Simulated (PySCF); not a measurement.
# From property to molecule

Computed, not measured: GIAO HF/pcSseg-1 magnetisability, rotational g tensor and spin-rotation constants, non-relativistic, gas phase (PySCF). Geometry: GFN2-xTB.

Each molecule in one low-energy conformer.

(1) Which molecule gives χ, cgs (10⁻⁶ cm³/mol) = -60.8; magnetisability anisotropy (10⁻³⁰ J/T²) = 225?
A. N[SiH](N)[C@@H]1C=CO1
B. C=N[Si@@H](C)C(N)=O
C. C[C@H](C#N)O[SiH2]N
D. N[Si@@H]1NCC=CO1

## Answers

(1) B.

All values:
| molecule | χ, cgs (10⁻⁶ cm³/mol) | magnetisability anisotropy (10⁻³⁰ J/T²) |
| --- | --- | --- |
| C=N[Si@@H](C)C(N)=O | -60.8 | 225 |
| N[SiH](N)[C@@H]1C=CO1 | -71.5 | 63 |
| N[Si@@H]1NCC=CO1 | -68.9 | 86 |
| C[C@H](C#N)O[SiH2]N | -71.6 | 122 |
| CO[Si@](C)(N)C#N | -75.7 | 117 |
| N[Si@H]1NCCC1=O | -62.3 | 358 |

Time and hardware: 6 timed runs behind this (inputs of 15 atoms) took 12 to 18 s of wall time each (median 15 s), on one thread of Arm Neoverse V1. The hosts were shared, so the times are rough.
